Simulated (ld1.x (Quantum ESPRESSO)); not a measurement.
**francium RRKJ: all-electron and pseudo phase curves**

ld1.x (Quantum ESPRESSO) 7.5 input, shortened:

```
&input
   title='Fr', zed=87., rel=1, dft='PBESOL', iswitch=3,
   config='[Rn] 6d0 7s0.75 7p0.25'
 /
 &inputp
   pseudotype=2, tm=.false., rho0=0.02, lloc=2,
   nlcc=.true., new_core_ps=.true., rcore=1.80
 /
3
6S  1  0   2.00   0.00  1.75  1.75  0.0
6P  2  1   6.00   0.00  3.55  3.55  0.0
6D  3  2   0.00   0.00  4.20  4.20  0.0
 &test
   configts(1)='6s2 6p6 6d0 7s0.75 7p0.25'
 /
```

Occupied shells without a wave of their own: 7p, 7s. They enter only through the test configuration that unscreens the potential, and ld1.x also counts them in the model core charge.

The phase is arctan(r·u′/u) with u = r·R(r), unwrapped; energies in Ry, scanned from -4 to 5 Ry. A pole is an energy at which the radial function vanishes at the test radius. The pseudo phase is shifted by a multiple of π to meet the all-electron one at the reference energy, and phase errors are pseudo minus all-electron; the curves can meet again beyond the range given. Levels narrower than the energy grid can be missing from the lists of poles. n/a: not evaluated, since a narrow level or a reset projector energy made the automatic matching unsafe.

Task: For each channel, where are the poles, and over which energies does the pseudopotential scatter like the atom?

Result:

| channel | radius (bohr) | reference energy (Ry) | poles, all-electron | poles, pseudo | unbroken range about the reference energy with phases within 0.05 rad | phase error 1 Ry above the reference energy (rad) |
| --- | --- | --- | --- | --- | --- | --- |
| s | 4.55 | -2.13 | 0.64, 3.83 | 0.42, 1.73, 4.95 | n/a | n/a |
| p | 4.55 | -0.93 | -0.89, 1.42, 4.87 | -0.89, 1.32, 4.28 | below 0.1 | -0.028 |
| d | 4.55 | -0.03 | 0.40, 2.77 | 0.40, 2.63 | below 1.1 | -0.016 |

ld1.x takes every shell without a wave as core, so the model core holds the 7p, 7s electrons as well and exchange and correlation see them twice. This cancels in the reference configuration, but the file is broken for other ones, and its errors say nothing about a proper core correction.

Phases in the p channel:

| E (Ry) | all-electron | pseudo |
| --- | --- | --- |
| -4.00 | 1.457 | 1.457 |
| -3.52 | 1.449 | 1.449 |
| -3.04 | 1.438 | 1.438 |
| -2.56 | 1.425 | 1.425 |
| -2.08 | 1.405 | 1.405 |
| -1.60 | 1.373 | 1.373 |
| -1.12 | 1.260 | 1.260 |
| -0.64 | -1.784 | -1.785 |
| -0.16 | -1.984 | -1.990 |
| 0.32 | -3.245 | -3.373 |
| 0.80 | -4.501 | -4.529 |
| 1.28 | -4.683 | -4.703 |
| 1.76 | -4.774 | -4.804 |
| 2.24 | -4.876 | -4.966 |
| 2.72 | -5.197 | -6.487 |
| 3.20 | -7.325 | -7.652 |
| 3.68 | -7.699 | -7.783 |
| 4.16 | -7.789 | -7.843 |
| 4.64 | -7.836 | -7.888 |

Time and hardware: the calculation behind this took 2.7 s of wall time on one thread (processor not recorded).
